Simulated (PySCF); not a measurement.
C2H3BrF2Sn (SMILES C=[CH][Sn]([F])([F])[Br]), singlet, geometry from GFN2-xTB (such geometries of metal compounds can be far from the true shape) (core potentials on Sn).

The PySCF input:
```python
from pyscf import gto, scf

mol = gto.M(
    atom='''
C    -3.22056148   -0.83610285    0.52637326
C    -2.29541875   -0.84305554   -0.39266210
Sn   -0.18787002   -0.34806093    0.17275927
F    -0.35118111    0.19455680    2.11071626
F     0.90565405   -2.04118963    0.18318561
Br    1.34733126    1.33879165   -0.87106784
H    -3.02745375   -0.58400813    1.55797088
H    -4.24402999   -1.09255374    0.28081891
H    -2.38598407   -1.08345348   -1.43676311
''',
    basis='def2-svpd',
    ecp={'Sn': 'def2-svpd'},
    verbose=4,
    max_memory=1800,
)

mf = scf.RHF(mol)
mf = mf.density_fit(auxbasis='def2-universal-jkfit')
mf.kernel()
```

Question: What does this run give for the HOMO energy, Mulliken (on the basis functions themselves) charges in atom order, total energy, nuclear repulsion energy, number of basis functions?

Answer: 
```
Item                                                                                                                                                Value
------------------------------------------------------------------  -------------------------------------------------------------------------------------
HOMO energy                                                                                                                                     -11.99 eV
Mulliken (on the basis functions themselves) charges in atom order  C1 0.39, C2 -0.35, Sn3 2.02, F4 -0.82, F5 -0.81, Br6 -0.50, H7 0.02, H8 0.00, H9 0.04
total energy                                                                                                                              -3061.672635 Ha
nuclear repulsion energy                                                                                                                      562.1267 Eh
number of basis functions                                                                                                                             183
```
